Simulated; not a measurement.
All-electron atom: Es30+ in [Xe] 4f14 5d1. Method: scalar-relativistic Kohn-Sham, exchange-only LDA, spin-polarised, spherical densities, point nucleus; open shells are filled with parallel spins first (spin-orbit coupling, left out, can overturn this in heavy ions); computed with a radial shooting solver on a logarithmic mesh with Libxc functionals.

Normalised radial functions P(r) = r R(r), r in bohr:

```
   r/bohr * 4f up, o 5s up, + 5d down (the largest magnitude, 1.9, reaches the edge; | marks zero, & curves that meet)
0.0006681                             & o
0.0008769                             &  o
  0.00116                             &  o
 0.001523                             &   o
 0.001999                             &   o
 0.002624                             &    o
 0.003444                             &    o
 0.004557                             &    o
 0.005981                             &    o
 0.007851                             &   o
  0.01031                             & o
  0.01353                             &+
  0.01775                          o  *+
  0.02349                       o     * +
  0.03083                      o      *  +
  0.04047                       o     |*   +
  0.05312                            o| *     +
  0.06973                             |   * o  +
  0.09226                             |       *+o
   0.1211                             |   +  o      *
    0.159                         &   |                    *
   0.2086               o +           |                         *
   0.2739                 + o         |                          *
   0.3624                            +|      o              *
   0.4756                             |             &       o
   0.6243                             |     *              +o
   0.8195                             | *        o     +
    1.076                             *  o   +
    1.423                             &+
    1.868                             &
    2.452                             &
```

4f up: eigenvalue -1368.6 eV, 0 radial nodes, <r> = 0.303 bohr, 90 % of the charge inside 0.462 bohr. 5s up: eigenvalue -1196.0 eV, 4 radial nodes at r = 0.0134, 0.0562, 0.146, 0.327 bohr, <r> = 0.548 bohr, 90 % of the charge inside 0.764 bohr. 5d down (empty): eigenvalue -866.40 eV, 2 radial nodes at r = 0.140, 0.370 bohr, <r> = 0.649 bohr, 90 % of the charge inside 0.917 bohr.

The run behind this took 0.32 s (wall time) on one thread (processor not recorded).
